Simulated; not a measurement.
Task: Spin polarisation of the 6s1 shell in Pb3+. Start: [Xe] 4f14 5d10 6s(up 0.5, down 0.5); electrons of 6s are moved from spin down to spin up, other shells keep equal spins. Calculated with a radial shooting solver on a logarithmic mesh with Libxc functionals: scalar-relativistic Kohn-Sham, SCAN, spin-polarised, spherical densities, finite nucleus; meta-GGA in the generalised Kohn-Sham scheme; Fermi nuclear charge, rms radius of each element as measured or else 0.836 A^(1/3) + 0.57 fm. Estimate the energy gained and the exchange splitting at a moment of 0.75 Bohr magnetons.

Result: At moment 0.75 the spin-polarisation energy is -0.313 eV and the 6s exchange splitting 1.607 eV, that is 2.143 eV per Bohr magneton; E = -I m^2/4 would give I = 2.225 eV.

Two timed runs behind this needed 0.27 s of wall time each, on one thread (processor not recorded).
